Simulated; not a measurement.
The gradient vanishes at this geometry of [SiH(SiH3)]+ (point group Cs).

```xyz
6

Si    -0.3329     1.2652     0.9803
H      0.1668     2.6179     0.5329
Si     0.0174    -0.7589    -0.2701
H      0.7786    -0.3494    -1.4830
H     -1.3905    -1.1974    -0.4907
H      0.7604    -1.5773     0.7307
```
Charge +1, spin multiplicity 2.

**Question.** Minimum or saddle, according to PBE/def2-TZVP, unrestricted?

**Answer.** First-order saddle, 142i cm⁻¹. Vibrational wavenumbers (cm⁻¹): 142i, 331, 358, 415, 585, 746 (the lowest ones). The lowest imaginary mode moves mainly H2, H6, H5. Stepping along it and relaxing lowers the energy by 0.42 kcal/mol: the bonds are kept (that point against this one: another conformation, H–Si–Si–H torsions 51/66/175° against 0/121/122°), and the point group is then C1 (minimum). At the final point <S²> = 0.75.
